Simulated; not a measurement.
The same path of CH₄NSe (7 atoms, charge -1, multiplicity 1) was run twice with different band settings. Lost on the way: C2–H7. Made: N1–H7.

All numbers below come from an electronic-structure code, RKS PBE0-D4/def2-SVP.

Relaxed end points:

```xyz
7
Properties=species:S:1:pos:R:3
N -0.710 0.317 -0.657
C 0.492 0.175 0.176
Se 0.542 -1.416 1.327
H -1.485 0.234 0.009
H -0.785 -0.583 -1.141
H 0.580 1.091 0.789
H 1.367 0.180 -0.502
```

```xyz
7
Properties=species:S:1:pos:R:3
N -0.253 0.140 -0.566
C 0.548 0.478 0.687
Se 1.160 -1.340 1.143
H -0.694 0.953 -1.025
H -0.944 -0.666 -0.462
H -0.266 0.711 1.414
H 0.449 -0.276 -1.190
```

Common settings: climbing image yes; spring 5.0 eV/Å²; optimiser quadratic models (default); start path through a guess of the saddle point; force threshold 0.03 eV/Å; iteration limit 60; end points relaxed.

| run | movable images |
| --- | --- |
| 1 | 7 |
| 2 | 2 |

Task: What does each run give, and how far can it be trusted?

Result: Run 1: converged after 57 iterations, highest image 3.486 eV above the first end. The profile has 2 maxima (images 2, 7) with wells between them (image 4): this band takes more than one step, which may be the mechanism or a detour left from its start path. Neighbouring images differ by up to 2.4 eV, so the band resolves the path poorly. A vibrational analysis at the climbing image gives one clearly imaginary mode, 335i cm⁻¹: a first-order saddle point.
Run 2: converged after 42 iterations, highest image 3.486 eV above the first end. Neighbouring images differ by up to 3.2 eV, so the band resolves the path poorly. Another band between the same ends (7 images) ends at a top of the same energy, where a vibrational analysis finds 1 clearly imaginary mode. So few images can step over the top or miss a turn of the path.
The orbitals stay closed-shell, which can raise the energy where a bond breaks towards radicals; this wasn't checked here. Limits of this set-up: an anion without diffuse functions, the dipole of an ion depends on the origin.

Wall-clock times: PBE0-D4/def2-SVP relaxation (2 runs, 7 atoms), 20 to 28 s each; PBE0-D4/def2-SVP vibrational analysis, 49 s; PBE0-D4/def2-SVP path search (2 runs, 7 atoms), 2.1 to 10 min each. They ran on one thread of Intel Xeon 6975P-C (Granite Rapids). Launch command: `dft run input.yaml --threads 1 --pin off --max-ram 2048MiB --backend cpu --events-out ev --progress --plain --runs-dir out`. Each time covers all that its run computed. The hosts were shared with other jobs. The program was a development build.
